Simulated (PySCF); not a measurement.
C4H6Ga2 ((H2Ga-mu-CCH)2). Theory: PBE0-D3(BJ)/def2-SVP geometry optimisation, gas phase in PySCF.

```
atom  x, y, z in Å
Ga1   -1.0540   -0.0630   -0.9134
H2    -1.7743    1.2986   -1.1527
H3    -1.2951   -1.4722   -1.5346
C4     1.0210    0.3268   -1.1315
C5     1.7286    0.5665   -2.1046
Ga6    1.1022    0.0591    0.9472
H7     1.3460    1.4652    1.5771
H8     1.8380   -1.2936    1.1959
C9    -0.9601   -0.3337    1.1745
C10   -1.7460   -0.5944    2.0798
H11    2.3461    0.7801   -2.9616
H12   -2.4370   -0.8221    2.8748
```

(1) Which two atoms are farthest apart?

(2) What is the repulsion energy of the bare nuclei, Σ ZA·ZB/RAB?

(3) How far are the heavy atoms from their best plane (unweighted least squares)?

(4) Where is the centre of mass (commonest isotopes), and what is the radius of gyration?

(5) Work out the bond lengths Ga1–H2, Ga1–H3, Ga1–C4, Ga1–C9, C5–H11, C9–C10, C10–H12 in Å.

(6) What are the angles H3–Ga1–C9, Ga1–C4–Ga6, C4–Ga6–H7, C4–Ga6–H8, Ga6–C9–C10, Ga1–C9–Ga6?

(7) How far apart are these pairs, which share no bond: H2···C4, H2···H8, H3···H12, H8···C10?

(8) Give the dihedral angles H3–Ga1–C9–Ga6, H8–Ga6–C9–Ga1, C4–Ga1–C9–Ga6, Ga1–C4–Ga6–C9, C5–C4–Ga6–H7.

(9) Write the matrix of distances between heavy atoms (Å, lower triangle).

Answers

(1) H11···H12, 7.71 Å; the next longest distance is 6.64 Å.

(2) 643.77 Eh over 66 pairs, with full nuclear charges and distances in bohr; the largest single term is 178.40 Eh (Ga1 with Ga6).

(3) 0.005 Å rms; none is more than 0.008 Å off.

(4) Mass 191.898 u; centre at (0.020, -0.004, 0.013) Å; Rg = √(Σ m r²/M) = 1.737 Å. As Ia + Ib + Ic = 2 Σ m r², the three principal moments sum to 1158.5 u·Å².

(5) For Ga1–H2 the difference vector is (-0.7203, 1.3616, -0.2393) Å, of length 1.5589 Å. Ga1–H2 1.559; Ga1–H3 1.559; Ga1–C4 2.123; Ga1–C9 2.108; C5–H11 1.078; C9–C10 1.227; C10–H12 1.078 Å.

(6) From the scalar product of the two bond vectors; for H3–Ga1–C9 it is -0.9382 Å² over 1.5588 × 2.1076 Å², cos θ = -0.2856. H3–Ga1–C9 106.6°; Ga1–C4–Ga6 85.0°; C4–Ga6–H7 106.9°; C4–Ga6–H8 106.7°; Ga6–C9–C10 138.1°; Ga1–C9–Ga6 85.0°.

(7) H2···C4 2.959 Å (2 bonds apart); H2···H8 5.028 Å (4 bonds apart); H3···H12 4.601 Å (4 bonds apart); H8···C10 3.757 Å (3 bonds apart).

(8) H3–Ga1–C9–Ga6 108° (anticlinal); H8–Ga6–C9–Ga1 -109° (anticlinal); C4–Ga1–C9–Ga6 0° (synperiplanar); Ga1–C4–Ga6–C9 0° (synperiplanar); C5–C4–Ga6–H7 73° (synclinal). Dihedral signs follow IUPAC: positive where, seen along the central bond, the front bond turns clockwise onto the rear one.

(9) 
```
Ga1   0.000
C4    2.123  0.000
C5    3.092  1.227  0.000
Ga6   2.851  2.097  3.156  0.000
C9    2.108  3.111  4.335  2.112  0.000
C10   3.118  4.338  5.561  3.134  1.227  0.000
```

Stationary, but not proved a minimum. The numbers are those of one conformer.

Run time: the PBE0-D3(BJ)/def2-SVP geometry optimisation behind this (12 atoms in its input) took 3.4 min (wall time) on one thread of Arm Neoverse V1, with a peak memory of 0.61 GiB. The host was shared with other jobs, which can slow a run.
